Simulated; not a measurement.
Values are calculated unless marked as measured or tabulated.
Cf LXXXV, 14 electrons, occupied as [Ne] 3s2 3p2.

Code: a radial shooting solver on a logarithmic mesh with Libxc functionals. Model: scalar-relativistic Kohn-Sham, PBE, spin-unpolarised, spherical densities, point nucleus.

Energy parts (hartree):
total: -22985.0040
kinetic: 29692.7953
electron-nucleus: -54045.7827
Hartree: 1595.9255
exchange-correlation: -227.9421

Orbitals (lengths in bohr, moments of r in powers of bohr; <r^-3> diverges for s and p1/2; r(90%) holds 90 % of the orbital's charge):
orbital  occ.  eigenvalue (hartree)      <r>  <r^-3>  r(90%)
1s          2             -5301.661  0.01236       -  0.0231
2s          2             -1253.664  0.05140       -  0.0804
2p          6             -1071.983  0.04869   64100  0.0796
3s          2             -504.2120   0.1259       -   0.184
3p          2             -452.1594   0.1287   18900   0.191

The highest occupied level is 3p at -12303.9 eV. The density falls to 0.001 e/bohr^3 at r = 0.41 bohr. For comparison, the ionisation energy in NIST's Atomic Spectra Database is 13450 eV (theoretical). In exact Kohn-Sham theory the highest level is minus the ionisation energy, but local and semilocal functionals leave it too shallow, through self-interaction and a potential that decays too fast; potentials with the right tail come closer. Summed over all electrons, <r^2> = 0.09876 bohr^2, which gives a Langevin (diamagnetic) susceptibility term of -0.0782 x 10^-6 cm^3/mol.

Beside tabulated values, note that spin-unpolarised runs miss the spin-polarisation part of the exchange energy of open shells, and scalar-relativistic runs lack spin-orbit coupling.

Timing: the run behind this needed 0.06 s of wall time on one thread (processor not recorded).
